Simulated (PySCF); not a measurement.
Cl2Sn, charge -1, doublet, at a GFN2-xTB geometry (such geometries of metal compounds can be far from the true shape) (a state made from the parent by changing its charge; the spin is typed, not shown lowest) (all electrons, no relativity) (in this run its highest filled SCF level lies above zero, so its values depend strongly on the basis, on diffuse functions most of all); BLYP/STO-3G run with PySCF.

A correct input:

Input for PySCF:
```python
from pyscf import gto, scf, dft

mol = gto.Mole()
mol.atom = '''
    Sn    0.01076359   -0.01024665    0.63912643
    Cl    1.23230621    1.55893049   -0.93616015
    Cl   -1.26396382   -1.52879329   -0.94362347
'''
mol.basis = 'sto-3g'
mol.charge = -1
mol.spin = 1
mol.verbose = 5
mol.build()

mf = dft.UKS(mol)
mf.xc = 'blyp'
mf.kernel()
```

It converges to -6875.47604 Eh.

Edit:
```diff
-mf = dft.UKS(mol)
+mf = dft.RKS(mol)
 mf.xc = 'blyp'
```

Question: What does the program do after this edit?

Answer: A restricted method was typed for an open shell. The run ends without an error, but with the result of another method (restricted open-shell): -6875.47591 Eh against -6875.47604 Eh for the correct input (0.084 kcal/mol).

Edit:
```diff
 mf.xc = 'blyp'
+mf.max_cycle = 4
 mf.kernel()
```

Question: What happens when this is run?

Answer: max_cycle is too small for the SCF. The run doesn't converge: `SCF not converged.`.

Edit:
```diff
 mf.xc = 'blyp'
+mf.max_cycles = 200
+mf.conv_tol = 1e-2
 mf.kernel()
```

Question: Predict the outcome of the edited job.

Answer: mf.max_cycles is no attribute (max_cycle is), and conv_tol is loose. The run ends without an error, but with the wrong result: -6875.44423 Eh against -6875.47604 Eh for the correct input (19.96 kcal/mol).

Edit:
```diff
 mol.basis = 'sto-3g'
-mol.charge = -1
 mol.spin = 1
```

Question: Predict the outcome of the edited job.

Answer: The charge was left out. The program stops before any SCF cycle: `RuntimeError: Electron number 84 and spin 1 are not consistent`.
